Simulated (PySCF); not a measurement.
Te(eta1-allyl)2, C₆H₁₀Te.
Bonds: Te1–C2, Te1–C10, C2–C3, C3–C4, C10–C11, C11–C12. Hydrogens: H5, H6 on C2; H7 on C3; H8, H9 on C4; H13, H14 on C10; H15 on C11; H16, H17 on C12.

The closed-shell ground state was solved at several levels (PySCF, density fitting, gas phase). Geometry: PBE0-D3(BJ)/def2-SVP, one conformer, isolated molecule. Atoms past krypton carry effective core potentials; spin–orbit coupling is left out.

| level | basis functions | HOMO (eV) | LUMO (eV) | gap (eV) | dipole (D) |
| --- | --- | --- | --- | --- | --- |
| CAM-B3LYP/def2-SVPD | 235 | -7.04 | 0.16 | 7.20 | 1.28 |
| PBE0/pcSseg-1 (def2-TZVP on Te) | 202 | -5.84 | -0.70 | 5.14 | 1.21 |

**Question.** What might KT2/pcSseg-1 (def2-TZVP on Te) (202 basis functions) give for the same quantities?

**Answer.** HOMO -4.88 eV, LUMO -1.67 eV, gap 3.21 eV, dipole 1.18 D.

**Question.** Over all these levels, which gives the widest orbital gap and which the narrowest?

**Answer.** CAM-B3LYP/def2-SVPD (range-separated hybrid) has the widest, 7.20 eV, and KT2/pcSseg-1 (def2-TZVP on Te) (GGA) the narrowest, 3.21 eV. Functional and basis both differ between the two, so the spread mixes both effects.

**Question.** How far do the dipole and the HOMO energy spread over the levels?

**Answer.** The dipole runs from 1.18 to 1.28 D (mean 1.22 D) and the HOMO from -7.04 to -4.88 eV.

Wall-clock times with 17 atoms in the input: PBE0/pcSseg-1 Te:def2-TZVP NMR shielding, 71 s; KT2/pcSseg-1 Te:def2-TZVP NMR shielding, 76 s; TDDFT CAM-B3LYP/def2-SVPD, 2.5 min. They ran on one thread of Arm Neoverse N1. This isn't a like-for-like benchmark. The hosts were shared, so the times are rough.
